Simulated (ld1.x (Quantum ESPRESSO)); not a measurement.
# PBE TM dataset for arsenic, scalar-relativistic all-electron reference.

ld1.x (Quantum ESPRESSO) 7.5 was run on this input:

```
&input
   title='As', zed=33., rel=1, dft='PBE', iswitch=3,
   config='[Ar] 3d10 4s2 4p3',
   nld=3, rlderiv=1.25, eminld=-12.0, emaxld=5.0, deld=0.04
 /
 &inputp
   pseudotype=2, tm=.true., lloc=-2, rcloc=0.80,
   nlcc=.false.,
   file_pseudopw='As.UPF', file_wfcaegen='ae.wfc', file_wfcncgen='nc.wfc', file_beta='beta', file_chi='chi'
 /
3
4S  1  0   2.00   0.00  1.15  1.15  0.0
3P  2  1   6.00   0.00  0.70  0.70  0.0
3D  3  2  10.00   0.00  0.80  0.80  0.0
 &test
   configts(1)='3p6 3d10 4s2 4p3'
 /
```

Command:

```bash
ld1.x < As.in > As.out
```

The program printed (shortened: banner, matrices, multipoles, cross overlaps and the repeated all-electron block are left out):

```
Program LD1 v.7.5
     --------------------------- All-electron run ----------------------------

     As
     scalar relativistic calculation

     atomic number is 33.00
     dft =PBE   lsd =0 sic =0 latt =0  beta=0.20 tr2=1.0E-14
     Exchange-correlation= PBE
                           (   1   4   3   4   0   0   0)
     mesh =1209 r(mesh) =  99.83237 a.u. xmin = -7.00 dx = 0.01250
     1 Ry =  13.60569312 eV, c = 137.03599908

     n l     nl                  e(Ry)          e(Ha)          e(eV)
     1 0     1S 1( 2.00)      -861.3695      -430.6848    -11719.5295
     2 0     2S 1( 2.00)      -109.2749       -54.6374     -1486.7602
     2 1     2P 1( 6.00)       -95.8167       -47.9084     -1303.6530
     3 0     3S 1( 2.00)       -13.9872        -6.9936      -190.3057
     3 1     3P 1( 6.00)        -9.8251        -4.9126      -133.6776
     3 2     3D 1(10.00)        -2.9874        -1.4937       -40.6457
     4 0     4S 1( 2.00)        -1.0653        -0.5326       -14.4939
     4 1     4P 1( 3.00)        -0.3818        -0.1909        -5.1949

     final scf error:  5.2E-15 reached in  40 iterations

     Etot =   -4521.616832 Ry,   -2260.808416 Ha,  -61519.731037 eV

     Ekin =    4608.673546 Ry,    2304.336773 Ha,   62704.197967 eV
     Encl =  -10898.739009 Ry,   -5449.369505 Ha, -148284.898385 eV
     Eh   =    1935.664236 Ry,     967.832118 Ha,   26336.053587 eV
     Exc  =    -167.215605 Ry,     -83.607802 Ha,   -2275.084206 eV

     normalization and overlap integrals

     s(1S/1S) =  1.000000  <r> =   0.0455  <r2> =    0.0028  r(max) =   0.0296
     s(2S/2S) =  1.000000  <r> =   0.2028  <r2> =    0.0485  r(max) =   0.1701
     s(2P/2P) =  1.000000  <r> =   0.1772  <r2> =    0.0385  r(max) =   0.1358
     s(3S/3S) =  1.000000  <r> =   0.5983  <r2> =    0.4125  r(max) =   0.5239
     s(3P/3P) =  1.000000  <r> =   0.6172  <r2> =    0.4477  r(max) =   0.5239
     s(3D/3D) =  1.000000  <r> =   0.6783  <r2> =    0.5823  r(max) =   0.4740
     s(4S/4S) =  1.000000  <r> =   1.9394  <r2> =    4.3371  r(max) =   1.6136
     s(4P/4P) =  1.000000  <r> =   2.5548  <r2> =    7.7624  r(max) =   1.9957

     ------------------------ End of All-electron run ------------------------

     --------------------- Generating NC pseudopotential ---------------------

      Generating local potential from pseudized AE potential:
      Matching radius rcloc =   0.8000
      Enforcing V''(0)=0 (lloc=-2)

      Local pseudo, rcloc= 0.801 Estimated cut-off energy=    48.65 Ry

      Wfc   4S  rcut= 1.137  Using Troullier-Martins method

      Wfc   3P  rcut= 0.707  Using Troullier-Martins method

      Wfc   3D  rcut= 0.801  Using Troullier-Martins method

     ------------------- End of pseudopotential generation -------------------

     Computing logarithmic derivative in   1.24890
     Computing logarithmic derivative in   1.24890
     Computing the partial wave expansion
     R is outside the sphere for l=    0 j= 0.00
     R is outside the sphere for l=    1 j= 0.00
     R is outside the sphere for l=    2 j= 0.00

     ---------------------- Testing the pseudopotential ----------------------

     As
     scalar relativistic calculation

     atomic number is 33.00   valence charge is 21.00
     dft =PBE   lsd =0 sic =0 latt =0  beta=0.20 tr2=1.0E-14
     mesh =1209 r(mesh) =  99.83237 xmin = -7.00 dx = 0.01250

     n l     nl             e AE (Ry)        e PS (Ry)    De AE-PS (Ry)
     2 1     3P   1( 6.00)       -9.82512       -9.82544        0.00032
     3 2     3D   1(10.00)       -2.98741       -2.98746        0.00006
     1 0     4S   1( 2.00)       -1.06528       -1.06527       -0.00002
     3 1     4P   1( 3.00)       -0.38182       -0.37994       -0.00188

     eps = 7.5E-15  iter = 23

     Etot =   -4521.616832 Ry,   -2260.808416 Ha,  -61519.731037 eV
     Etotps =  -525.377351 Ry,    -262.688675 Ha,   -7148.123011 eV

     Ekin =     397.893493 Ry,     198.946747 Ha,    5413.616766 eV
     Encl =   -1152.613909 Ry,    -576.306954 Ha,  -15682.111128 eV
     Ehrt =     447.194703 Ry,     223.597351 Ha,    6084.393892 eV
     Ecxc =     -45.823214 Ry,     -22.911607 Ha,    -623.456583 eV
     Epseu=    -172.028425 Ry,     -86.014212 Ha,   -2340.565956 eV

     ---------------------- End of pseudopotential test ----------------------
```

Note: ghost state, extra bound levels that the all-electron valence spectrum of the same l lacks: s at -61.1 eV. A true bound ghost makes a file unfit for plane-wave use.

Generation and configuration tests took about 1.9 s on one core of a shared server CPU.

Transferability test of the new file with ld1.x, input:

```
&input
   title='As', zed=33., rel=1, dft='PBE', iswitch=2,
   config='[Ar] 3d10 4s2 4p3'
 /
 &test
   file_pseudo='As.UPF', nconf=8,
   configts(1)='3p6 3d10 4s2 4p3',
   configts(2)='3p6 3d10 4s2 4p2',
   configts(3)='3p6 3d10 4s2 4p1',
   configts(4)='3p6 3d10 4s2 4p0',
   configts(5)='3p6 3d9 4s2 4p3',
   configts(6)='3p6 3d10 4s1 4p4',
   configts(7)='3p6 3d10 4s1 4p0',
   configts(8)='3p6 3d10 4s0 4p5'
 /
```

```bash
ld1.x < As.test.in > As.test.out
```

Pseudopotential blocks of its output, shortened (energy terms left out):

```
     ---------------------- Testing the pseudopotential ----------------------

     n l     nl             e AE (Ry)        e PS (Ry)    De AE-PS (Ry)
     2 1     3P   1( 6.00)       -9.82512       -9.82544        0.00032
     3 2     3D   1(10.00)       -2.98741       -2.98746        0.00006
     1 0     4S   1( 2.00)       -1.06528       -1.06527       -0.00002
     3 1     4P   1( 3.00)       -0.38182       -0.37994       -0.00188

     eps = 3.6E-15  iter = 23

     Etot =   -4521.616832 Ry,   -2260.808416 Ha,  -61519.731037 eV
     Etotps =  -525.377352 Ry,    -262.688676 Ha,   -7148.123027 eV

     ---------------------- End of pseudopotential test ----------------------

          ---------------------- Testing the pseudopotential ----------------------

     n l     nl             e AE (Ry)        e PS (Ry)    De AE-PS (Ry)
     2 1     3P   1( 6.00)      -10.54334      -10.54482        0.00148
     3 2     3D   1(10.00)       -3.70427       -3.70552        0.00126
     1 0     4S   1( 2.00)       -1.71657       -1.71573       -0.00083
     3 1     4P   1( 2.00)       -0.98044       -0.97744       -0.00300

     eps = 6.5E-15  iter = 22

     Etot =   -4520.944389 Ry,   -2260.472195 Ha,  -61510.581986 eV
     Etotps =  -524.707271 Ry,    -262.353636 Ha,   -7139.006114 eV
     dEtot_ae =       0.672443 Ry
     dEtot_ps =       0.670081 Ry,   Delta E=       0.002362 Ry

     ---------------------- End of pseudopotential test ----------------------

          ---------------------- Testing the pseudopotential ----------------------

     n l     nl             e AE (Ry)        e PS (Ry)    De AE-PS (Ry)
     2 1     3P   1( 6.00)      -11.39456      -11.39930        0.00474
     3 2     3D   1(10.00)       -4.55237       -4.55703        0.00466
     1 0     4S   1( 2.00)       -2.45831       -2.45692       -0.00138
     3 1     4P   1( 1.00)       -1.66610       -1.66229       -0.00382

     eps = 7.8E-16  iter = 25

     Etot =   -4519.627442 Ry,   -2259.813721 Ha,  -61492.664003 eV
     Etotps =  -523.393570 Ry,    -261.696785 Ha,   -7121.132292 eV
     dEtot_ae =       1.989390 Ry
     dEtot_ps =       1.983782 Ry,   Delta E=       0.005608 Ry

     ---------------------- End of pseudopotential test ----------------------

          ---------------------- Testing the pseudopotential ----------------------

     n l     nl             e AE (Ry)        e PS (Ry)    De AE-PS (Ry)
     2 1     3P   1( 6.00)      -12.35369      -12.36401        0.01032  !
     3 2     3D   1(10.00)       -5.50623       -5.51672        0.01049  !
     1 0     4S   1( 2.00)       -3.26556       -3.26354       -0.00202
     3 1     4P   1( 0.00)       -2.41608       -2.41176       -0.00432

     eps = 1.7E-15  iter = 23

     Etot =   -4517.591313 Ry,   -2258.795657 Ha,  -61464.961066 eV
     Etotps =  -521.361235 Ry,    -260.680618 Ha,   -7093.480972 eV
     dEtot_ae =       4.025519 Ry
     dEtot_ps =       4.016117 Ry,   Delta E=       0.009402 Ry

     ---------------------- End of pseudopotential test ----------------------

          ---------------------- Testing the pseudopotential ----------------------

     n l     nl             e AE (Ry)        e PS (Ry)    De AE-PS (Ry)
     2 1     3P   1( 6.00)      -11.40410      -11.45017        0.04607  !
     3 2     3D   1( 9.00)       -4.53032       -4.56827        0.03795  !
     1 0     4S   1( 2.00)       -1.92242       -1.91641       -0.00602  !
     3 1     4P   1( 3.00)       -1.11857       -1.11933        0.00076

     eps = 2.4E-15  iter = 29

     Etot =   -4517.880920 Ry,   -2258.940460 Ha,  -61468.901362 eV
     Etotps =  -521.622428 Ry,    -260.811214 Ha,   -7097.034677 eV
     dEtot_ae =       3.735912 Ry
     dEtot_ps =       3.754924 Ry,   Delta E=      -0.019012 Ry

     ---------------------- End of pseudopotential test ----------------------

          ---------------------- Testing the pseudopotential ----------------------

     n l     nl             e AE (Ry)        e PS (Ry)    De AE-PS (Ry)
     2 1     3P   1( 6.00)       -9.94968       -9.94816       -0.00152
     3 2     3D   1(10.00)       -3.10880       -3.10725       -0.00156
     1 0     4S   1( 1.00)       -1.12970       -1.13040        0.00070
     3 1     4P   1( 4.00)       -0.42908       -0.42741       -0.00167

     eps = 2.5E-15  iter = 33

     Etot =   -4520.924689 Ry,   -2260.462344 Ha,  -61510.313946 eV
     Etotps =  -524.683026 Ry,    -262.341513 Ha,   -7138.676243 eV
     dEtot_ae =       0.692143 Ry
     dEtot_ps =       0.694326 Ry,   Delta E=      -0.002182 Ry

     ---------------------- End of pseudopotential test ----------------------

          ---------------------- Testing the pseudopotential ----------------------

     n l     nl             e AE (Ry)        e PS (Ry)    De AE-PS (Ry)
     2 1     3P   1( 6.00)      -13.51742      -13.52116        0.00374
     3 2     3D   1(10.00)       -6.65894       -6.66388        0.00494
     1 0     4S   1( 1.00)       -4.18762       -4.18201       -0.00561  !
     3 1     4P   1( 0.00)       -3.27438       -3.26771       -0.00667  !

     eps = 6.1E-15  iter = 33

     Etot =   -4513.868824 Ry,   -2256.934412 Ha,  -61414.314022 eV
     Etotps =  -517.641720 Ry,    -258.820860 Ha,   -7042.874384 eV
     dEtot_ae =       7.748008 Ry
     dEtot_ps =       7.735633 Ry,   Delta E=       0.012375 Ry

     ---------------------- End of pseudopotential test ----------------------

          ---------------------- Testing the pseudopotential ----------------------

     n l     nl             e AE (Ry)        e PS (Ry)    De AE-PS (Ry)
     2 1     3P   1( 6.00)      -10.06773      -10.06261       -0.00511  !
     3 2     3D   1(10.00)       -3.22368       -3.21880       -0.00487
     1 0     4S   1( 0.00)       -1.18898       -1.19018        0.00120
     3 1     4P   1( 5.00)       -0.47285       -0.47131       -0.00154

     eps = 7.9E-15  iter = 19

     Etot =   -4520.216237 Ry,   -2260.108119 Ha,  -61500.674977 eV
     Etotps =  -523.971965 Ry,    -261.985983 Ha,   -7129.001767 eV
     dEtot_ae =       1.400595 Ry
     dEtot_ps =       1.405387 Ry,   Delta E=      -0.004792 Ry

     ---------------------- End of pseudopotential test ----------------------
```
